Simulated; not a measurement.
Input: A basis named .json is the Basis Set Exchange file of that set.

Input:
```yaml
crystal:
  periodic: [false, false, false]
  atoms:
    - {symbol: N, position_ang: [-0.00000000, -0.00000000, -0.90472069]}
    - {symbol: P, position_ang: [0.00000000, 0.00000000, 0.55016401]}
    - {symbol: H, position_ang: [-0.00000000, -0.00000000, -1.91941528]}
basis:
  gaussian:
    orbitals: aug-cc-pV_D+d_Z.json
total_charge: 1
magnetization: {spin_polarized: false}
correlation: {method: ccsd_t, electrons: outside_noble_gas}
output: {forces: true}
```

### Question
What final total energy does it print?

### Answer
-395.78837 Eh (CCSD(T)/aug-cc-pV(D+d)Z). The basis has 64 functions.
